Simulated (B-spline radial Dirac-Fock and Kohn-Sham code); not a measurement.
**Rn²⁷⁺: L3-M45M45 lines in intermediate coupling**

System: the Rn²⁷⁺ ion, configuration 1s2 2s2 2p6 3s2 3p6 3d10 4s2 4p6 4d10 4f13.

Method: Dirac-Fock ΔSCF + Breit + QED. Computed with a B-spline atomic structure program. The two-hole levels come from diagonalising the Coulomb interaction among the jj configurations; intensities are independent-particle Coulomb rates. Kinetic energies are from the vacuum level. The model has no electron correlation. Open outer shells are spectators and are not coupled to the holes.

```csv
kinetic energy (eV),J,leading jj holes (weight),leading LS term (weight)
7686.6,0,M4M4 (1.00),³P0 (0.53)
7714.8,2,M4M4 (1.00),³F2 (0.63)
7832.9,4,M4M5 (1.00),¹G4 (0.85)
7834.1,1,M4M5 (1.00),³P1 (1.00)
7839.4,2,M4M5 (1.00),³P2 (0.51)
7850.8,3,M4M5 (1.00),³F3 (1.00)
7943.5,0,M5M5 (1.00),¹S0 (0.53)
7967.1,2,M5M5 (1.00),¹D2 (0.49)
7977.3,4,M5M5 (1.00),³F4 (0.85)
```

The intensity is shared as follows: 7832.9 eV 47.6 %, 7977.3 eV 25.2 %, 7967.1 eV 8.0 %, 7850.8 eV 7.9 %, 7839.4 eV 6.1 %, 7714.8 eV 2.7 %, 7943.5 eV 1.5 %, 7834.1 eV 0.5 %, 7686.6 eV 0.5 %.

The strongest line, by its leading LS label ¹G4, lies at 7832.9 eV. The mean weight of the leading component is 1.00 in jj and 0.71 in LS coupling, so jj labels describe these levels better.
